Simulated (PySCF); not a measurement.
Question: Give a PBE0-D3(BJ)/def2-SVP geometry of bis(difluoroboryl)methane, `FB(F)CB(F)F`.

Answer: 
```
atom  x, y, z in Å
F1    -1.506   -1.205   -1.110
B2    -1.214   -0.130   -0.404
F3    -1.927    0.953   -0.649
C4    -0.054   -0.126    0.639
B5     1.273    0.227   -0.101
F6     1.745    1.459   -0.125
F7     1.961   -0.683   -0.765
H8    -0.256    0.625    1.415
H9     0.037   -1.136    1.067
```

Any rigid rotation of these coordinates is as good. Atoms count from 1 in this order. All 4 B–F bonds measure 1.319 to 1.320 Å. B2 (three-coordinate boron) is planar (angles 121.6°, 121.6° and 116.7°, sum 360.0°, 0.01 Å off the plane of its three neighbours).

Bonds between heavy atoms (Å): F1–B2 1.319, B2–F3 1.319, B2–C4 1.559, C4–B5 1.560, B5–F6 1.319, B5–F7 1.320.

Level of theory: PySCF, PBE0-D3(BJ)/def2-SVP geometry optimisation, gas phase.

Point group: near C2v, missed by 0.23 Å at most; the miss may be what the optimiser left on a soft mode. No PBE0-D3(BJ)/def2-SVP frequencies stand behind this structure, so it isn't proved a minimum. The numbers are those of one conformer (F1–B2–C4–B5 87°, B2–C4–B5–F6 96°).

Hardware: an Arm Neoverse V2 with one thread, shared host with 96 logical CPUs at a one-minute load of 10. Cost: 34 s, 0.45 GiB resident at most. This is the geometry optimisation.
